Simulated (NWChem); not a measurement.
```tsv
	SMILES	formula	geometry optimised at
A	C#CC[SiH2]Cl	C3H5ClSi	PBE0/def2-SVP
B	O[SiH2]C(F)F	CH4F2OSi	B3LYP/6-31G* (spherical d)
C	F[SiH](CO)F	CH4F2OSi	B3LYP/6-31G* (spherical d)
D	C#C[Si@@H](C)Cl	C3H5ClSi	PBE0/def2-SVP
```

Rank by dipole moment, lowest first, as NWChem gives it at CAM-B3LYP/def2-TZVP. Flexible species stand in one conformer each, which need not be the lowest.

B (1.25 D), A (1.65 D), D (1.96 D), C (2.80 D)
